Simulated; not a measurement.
Species: the actinium ion Ac+. Configuration: [Hg] 6p5.5 7s2 7p0.5 (fractional occupations, a model configuration). All-electron calculation, Dirac Kohn-Sham, PBEsol, spin-unpolarised, spherical densities, point nucleus; open shells are shared between the two j in proportion to 2j + 1. Program: a radial shooting solver on a logarithmic mesh with Libxc functionals.

X-ray form factor f0, the Fourier transform of the density (f0(0) = 88):

sin(theta)/lambda (1/angstrom)  f0 (electrons)
0.05                                    86.369
0.1                                     82.634
0.15                                    78.428
0.2                                     74.302
0.25                                    70.294
0.3                                     66.453
0.4                                     59.535
0.5                                     53.641
0.6                                     48.542
0.8                                     40.227
1                                       33.906
1.25                                    27.790
1.5                                     23.015
2                                       16.902

The calculation behind this took 0.29 s (wall time) on one thread (processor not recorded).
